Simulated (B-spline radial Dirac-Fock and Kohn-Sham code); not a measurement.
## Form factor and incoherent scattering function of Hs⁹¹⁺

System: hassium as Hs⁹¹⁺ in the configuration [Ne] 3s2 3p5 (predicted ground configuration).

Input file task.json (cfg lists n, l and occupation; rrms is the nuclear radius in fm):

```json
{"items": [{
  "Z": 108,
  "q": 91,
  "cfg": [[1, 0, 2], [2, 0, 2], [2, 1, 6], [3, 0, 2], [3, 1, 5]],
  "A": 269,
  "rrms": 5.9666,
  "do": ["scatter"],
  "s": [0.0, 0.05, 0.1, 0.15, 0.2, 0.25, 0.3, 0.35, 0.4, 0.45, 0.5, 0.6, 0.7, 0.8, 0.9, 1.0, 1.1, 1.2, 1.4, 1.6, 1.8, 2.0, 2.5, 3.0, 3.5, 4.0, 5.0, 6.0],
  "pz": [0, 0.1, 0.2, 0.3, 0.4, 0.5, 0.6, 0.8, 1.0, 1.2, 1.4, 1.6, 1.8, 2.0, 2.5, 3.0, 4.0, 5.0, 7.0, 10.0, 15.0, 20.0, 30.0, 40.0, 60.0, 100.0],
  "hv_scatter": [1000, 5000, 8047.8, 10000, 17479.3, 30000, 100000, 500000]
}]}
```

Launch: `python xray_run.py task.json out`

These are calculated numbers from a radial atomic solver; the model is configuration-average Dirac-Fock orbitals. f₀ is the Fourier transform of the spherical electron density, S the Waller-Hartree incoherent function, and s = sin θ/λ.

```
s (Å⁻¹)      f₀      S
      0  17.000  0.000
   0.05  16.998  0.003
    0.1  16.991  0.010
   0.15  16.980  0.024
    0.2  16.965  0.042
   0.25  16.945  0.065
    0.3  16.921  0.094
   0.35  16.893  0.127
    0.4  16.860  0.166
   0.45  16.823  0.209
    0.5  16.782  0.257
    0.6  16.687  0.367
    0.7  16.577  0.495
    0.8  16.451  0.640
    0.9  16.310  0.800
      1  16.156  0.974
    1.1  15.988  1.161
    1.2  15.807  1.359
    1.4  15.412  1.785
    1.6  14.977  2.240
    1.8  14.511  2.713
      2  14.021  3.196
    2.5  12.742  4.393
      3  11.471  5.515
    3.5  10.290  6.522
      4   9.250  7.409
      5   7.649  8.855
      6   6.583  9.956
```

f₀ starts at the number of electrons, 17, and has fallen to half at s ≈ 4.47 Å⁻¹. The sum of ⟨r²⟩ over the electrons is 0.1197 bohr².
